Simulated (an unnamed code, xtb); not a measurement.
One start, two levels: SiCBr4, start arrangement: two intended bridges, folded.

```xyz
6

Si    -0.0783    -1.1157    -0.8306
C      0.7783     0.7001     1.0807
Br    -0.7921    -2.6289    -2.4233
Br     1.3840     1.9840     2.4321
Br     0.2405     1.3182    -1.2756
Br    -1.5323    -0.2579     1.0164
```
Charge 0, spin multiplicity 1.

With GFN2-xTB in xtb 6.7.1 the first stationary point (minimum) lies 244.1 kJ/mol below the start; the atoms rearrange to a network that is three-dimensional, 5 bonds (4 Br with 1 neighbour, 1 C with 4 neighbours, 1 Si with 2 neighbours), SMILES Br[Si]C(Br)(Br)Br; point group C1.

What does PBE-D3(BJ)/def2-TZVP, restricted (unnamed code) give from the same start?

A different structure: the first stationary point (minimum) lies 232.5 kJ/mol below the start; the atoms rearrange to a network that is three-dimensional, 6 bonds (3 Br with 1 neighbour, 1 Br with 2 neighbours, 1 C with 4 neighbours, 1 Si with 3 neighbours); point group C1.
Bond lengths (Å): Si1–C2 1.960, Si1–Br3 2.279, Si1–Br6 2.597, C2–Br4 1.934, C2–Br5 1.912, C2–Br6 2.131; angles (°): C2–Si1–Br3 100.5, C2–Si1–Br6 53.6, Br3–Si1–Br6 100.7, Si1–C2–Br4 112.1, Si1–C2–Br5 128.5, Si1–C2–Br6 78.7, Br4–C2–Br5 112.0, Br4–C2–Br6 108.2, Br5–C2–Br6 110.9, Si1–Br6–C2 47.7. PBE-D3(BJ): Another start of this set ends 73.6 kJ/mol lower at this level (BrC(Br)=[Si](Br)Br; Cs). Bonds are judged by distance (1.2 times the sum of covalent radii, 1.32 for bridging hydrogen, 1.5 where pieces are held stiffly; atoms across a flat four-ring of two O, N, S or halogen bridges, and doubly bridged s-block atoms, are not joined).
